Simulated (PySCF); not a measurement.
B3LYP has the VWN-RPA correlation part, as in Gaussian. Delta-SCF ions had no search for a lower state. Excitations are Tamm–Dancoff values on a coarser integration grid. The basis has no diffuse functions, so Rydberg states are missing or too high.

Z-matrix (Å, degrees):
```
B
H 1 1.2013
H 1 1.2013 2 121.88
H 1 1.3284 2 108.95 3 -128.16
B 4 1.3284 1 83.92 2 -112.45
H 5 1.2013 4 108.95 1 112.45
H 5 1.2013 6 121.88 4 -128.16
H 1 1.3284 2 108.95 4 -103.67
```
Charge 0, multiplicity 1.

**Question.** Give the vertical ionisation energy (Delta-SCF), T1 excitation (TDA), HOMO–LUMO gap, hole reorganisation energy (four-point) and adiabatic ionisation energy (no zero-point term) at the level B3LYP-D3(BJ)/def2-SVP run with PySCF 2.14.0.

**Answer.** 
| Property | Value |
|---|---|
| vertical ionisation energy (Delta-SCF) | 11.70 eV |
| T1 excitation (TDA) | 6.02 eV |
| HOMO–LUMO gap | 7.86 eV |
| hole reorganisation energy (four-point) | 1.438 eV |
| adiabatic ionisation energy (no zero-point term) | 11.18 eV |
